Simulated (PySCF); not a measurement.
One ligand Y is varied and pulled off as a radical: Cd(NH2)1–Y. Gas-phase values, no solvent. One relaxed conformer stands for each flexible species; it need not be the lowest. Multiplicities are imposed; where one is given, others were not computed. Strings in code marks are SMILES.

The HOMO–LUMO gap from two functionals at the same geometries (PBE-D3(BJ)/def2-SVP), both in PySCF: PBE-D3(BJ)/def2-TZVP and B3LYP-D3(BJ)/def2-TZVP. B3LYP has the VWN-RPA correlation part, as in Gaussian. 

```tsv
species	PBE-D3(BJ)/def2-TZVP (eV)
Y = Cl ([Cd(NH2)(Cl)])	3.86
Y = F ([Cd(NH2)(F)])	3.91
Y = Br ([Cd(NH2)(Br)])	3.76
Y = OH ([Cd(NH2)(OH)])	3.95
Y = NH2 ([Cd(NH2)2])	3.91
Y = CH3 ([Cd(NH2)(CH3)])	4.17
Y = OCH3 ([Cd(NH2)(OCH3)])	3.56
Y = N(CH3)2 ([Cd(NH2)(N(CH3)2)])	2.82
Y = SH	3.92
```

Task: What does B3LYP-D3(BJ)/def2-TZVP give for each?

Result: 
- Y = Cl ([Cd(NH2)(Cl)]): 5.47
- Y = F ([Cd(NH2)(F)]): 5.56
- Y = Br ([Cd(NH2)(Br)]): 5.34
- Y = OH ([Cd(NH2)(OH)]): 5.57
- Y = NH2 ([Cd(NH2)2]): 5.45
- Y = CH3 ([Cd(NH2)(CH3)]): 5.68
- Y = OCH3 ([Cd(NH2)(OCH3)]): 5.37
- Y = N(CH3)2 ([Cd(NH2)(N(CH3)2)]): 4.35
- Y = SH: 5.45
Over these rows, drawn at random from the members with no instability flagged (it was tested for open shells, ions and some series alone), PBE minus B3LYP-D3(BJ): mean -1.60 eV, from -1.80 eV to -1.51 eV.
